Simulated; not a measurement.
Results of a calculation; reference values are marked as such.
Exchange energies: the exact (Fock) value of the Kohn-Sham orbitals and density-functional approximations, as 100 (|E| - |E exact|)/|E exact|, negative where the magnitude is too small. Species: Li2+ 1s1; Se4+ [Ar] 3d10 4s2; Th11+ [Xe] 4f14 5d10 6s1; N4+ [He] 2s1. Level of theory: non-relativistic Kohn-Sham, LDA (Slater exchange, Perdew-Wang correlation), spin-polarised, spherical densities, point nucleus (a radial shooting solver on a logarithmic mesh with Libxc functionals). Every spin shell is full or empty, so the densities are truly spherical. Functionals are evaluated on that one density, not self-consistently.

functional            Li2+      Se4+     Th11+       N4+
exact (hartree)  -0.921401  -84.0133  -411.160  -4.64139
LDA                 -14.18     -5.60     -3.70    -13.28
B88                  -0.77     +0.19     0.00     -0.32
revPBE               -0.51     -0.09     -0.31     +0.01
WC                   -3.94     -0.89     -0.66     -3.32
TPSS                 +0.06     +0.03     -0.50     +0.36
revTPSS              +0.05     -0.69     -0.94     +0.23
TASK                 +0.06     -2.44     -1.75     -1.61
MVS                  +0.07     +0.08     +0.03     -0.28

Time and hardware: 4 timed runs behind this took 0.09 to 0.38 s of wall time each, on one thread (processor not recorded).
